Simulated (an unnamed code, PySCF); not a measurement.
Gas-phase reaction (SMILES): Cl[SiH](Cl)Cl [trichlorosilane] + Cl (HCl) -> Cl[Si](Cl)(Cl)Cl [tetrachlorosilane] + [H][H] (H2); hydrogen chloride cleaves one Si-H bond, a model of a ligand-exchange step.

Geometries: B3LYP-D3(BJ)/def2-TZVP minima from the unnamed code. Cores are frozen in the correlated levels unless marked. No spin-orbit coupling. No relativistic terms. Basis-set limits of correlation are two-point, X^-3; Hartree-Fock from the larger set. The bracket is a focal-point correction in the basis named. Thermal terms are rigid-rotor harmonic-oscillator values from B3LYP-D3(BJ) frequencies (unnamed code or PySCF) at 298.15 K and 1 atm. 1 Eh = 627.5095 kcal/mol.

```csv
species,"E, RI-MP2/CBS(cc-pV(T+d)Z,cc-pV(Q+d)Z)+[CCSD(T)-MP2]/cc-pV(T+d)Z (unnamed code) (Eh)","E, B3LYP-D3(BJ)/def2-TZVPD (unnamed code + dftd3) (Eh)",H - E (Eh),G - E (Eh)
Cl[SiH](Cl)Cl,-1669.15580,-1670.97721,0.02027,-0.01548
Cl (HCl),-460.37804,-460.83744,0.01000,-0.01120
Cl[Si](Cl)(Cl)Cl,-2128.38492,-2130.66038,0.01467,-0.02308
[H][H] (H2),-1.17529,-1.17983,0.01336,-0.00144
```

Work out ΔE and ΔH, ΔG, ΔS and the equilibrium constant at 298.15 K at the first level, then ΔH at the second.


1. ΔE = [(-2128.38492) + (-1.17529)] - [(-1669.15580) + (-460.37804)] = -0.02637 Eh = -16.5 kcal/mol at RI-MP2/CBS(cc-pV(T+d)Z,cc-pV(Q+d)Z)+[CCSD(T)-MP2]/cc-pV(T+d)Z.
2. The terms H - E add up to -0.00224 Eh, so ΔH = (-0.02637 + (-0.00224))×627.5095 = -18.0 kcal/mol.
3. The terms G - E add up to 0.00216 Eh, so ΔG = -15.2 kcal/mol, and ΔS = (-0.00224 - (0.00216))×627509.5/298.15 = -9.3 cal/(mol K).
4. log10 K = -ΔG/(RT ln 10) = 11.1, with RT ln 10 = 1.3642 kcal/mol.
5. At B3LYP-D3(BJ)/def2-TZVPD the same steps give ΔE = -16.0 and ΔH = -17.4 kcal/mol, a shift of +0.5 from the first level in both (taken before rounding).
6. These values are not checked against measurement here, since the tables used lack a sound gas-phase enthalpy of formation for at least one species.
